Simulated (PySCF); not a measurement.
## From orbital energies to the Hartree-Fock energy

System: H3S (SMILES [SH3+]), charge +1, singlet, geometry from GFN2-xTB. Level: HF/aug-cc-pVDZ in PySCF. Sums are taken with unrounded values, so a last digit can differ.

Occupied orbital energies (Eh, each doubly occupied): -92.33157, -9.33080, -7.01173, -7.01173, -7.01027, -1.33895, -0.89759, -0.89759, -0.78872. One-electron energy -583.80357 Eh, nuclear repulsion 19.54577 Eh.

Task: Work out the total energy, and say why twice the sum of orbital energies isn't the electronic energy.

Result: Twice the sum of the occupied levels is -253.23789 Eh. It holds the one-electron energy once and the electron-electron energy twice, since each pair is counted from both sides: 2Σε = E1 + 2 E2. So E2 = (-253.23789 - (-583.80357))/2 = 165.28284 Eh, and E = E1 + E2 + E_nuc = -398.97496 Eh. PySCF's converged energy is -398.97496 Eh.
